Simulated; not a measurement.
Reactions of `O[SiH2][GeH2][OH]`.

Calculated with an electronic-structure code (gas phase, PBE0-D4/def2-TZVP geometries, no zero-point term in ΔE). CCSD(T)/CBS is the MP2 limit (def2-TZVPP, def2-QZVPP) plus CCSD(T) − MP2 in def2-TZVPP, frozen cores. This one scheme is used for every species, atoms too. Functionals use def2-TZVPP. No spin–orbit coupling; open shells (•) take unrestricted orbitals. def2 core potentials past Kr. For Ge, Sn outer-core shells are correlated without core-valence functions, so the limit isn't a true one: a few kJ/mol of doubt a bond, and 10 to 20 or more in all where bonds break to atoms. Scalar relativity is left out up to krypton. Each species was taken in one conformer, which may not be the lowest.

| reaction | ωB97M-V (kJ/mol) | MP2/CBS(def2) (kJ/mol) |
| --- | --- | --- |
| `O[SiH2][GeH2][OH]` + `BSC=C` → `C=C[SiH](O)[GeH2][OH]` + `BS` | -50 | -46 |
| `O[SiH2][GeH2][OH]` + `N[CH2][SnH3]` → `O[SiH2][CH2][SnH3]` + `[NH2][GeH2][OH]` | -117 | -132 |
| `O[SiH2][GeH2][OH]` + `O[SiH2]S` → `O[SiH2]O[SiH2]S` + `[OH][GeH3]` | -130 | -133 |
| `O[SiH2][GeH2][OH]` + `C=C(N)C#N` → `[NH2][GeH2][SiH2]O` + `C=C(O)C#N` | 34 | 40 |
| `O[SiH2][GeH2][OH]` + `[SiH3]N[SiH](Cl)Cl` → `[OH][GeH2][SiH](O)Cl` + `[SiH3]N[SiH2]Cl` | -17 | -16 |
| `O[SiH2][GeH2][OH]` + `C#C[SiH2]CO` → `C#[C][GeH2][OH]` + `OC[SiH2][SiH2]O` | 39 | 37 |
| `O[SiH2][GeH2][OH]` → H• + `O[SiH][GeH2][OH]`• | 385 | 381 |
| `O[SiH2][GeH2][OH]` + `F[Si]1(S)C[SiH2]1` → `O[SiH2][GeH2][SH]` + `O[Si]1(F)C[SiH2]1` | -64 | -64 |
| `O[SiH2][GeH2][OH]` + `SS` → `[OH][GeH2][S]S` + silanol | -55 | -64 |
| `O[SiH2][GeH2][OH]` + `C=CCC[SiH3]` → `O[SiH2]CC[SiH3]` + `C=[CH][GeH2][OH]` | -19 | -20 |

(1) Give the CCSD(T)/CBS values in the same order. (An estimate is asked.)

Largest T1 diagnostic: 0.015, for `BS`.

Answers

(1) Computed: -48, -121, -128, 36, -15, 35, 390, -64, -55, -17 kJ/mol.

Wall times of runs on species here (4 to 15 atoms): PBE0-D4/def2-TZVPP single point (29 runs), 0.4 to 8.5 s each on 2 to 4 threads, plus one NVIDIA H100 GPU for 2 of the runs; PBE0-D4/def2-TZVP vibrational analysis (20 runs), 8 s to 5.7 min each on 2 to 4 threads, plus one NVIDIA H100 GPU for one of the runs. They ran on various AMD EPYC, Arm Neoverse and Intel Xeon processors (where recorded). Some hosts and some GPUs were shared, and the program was a development build.
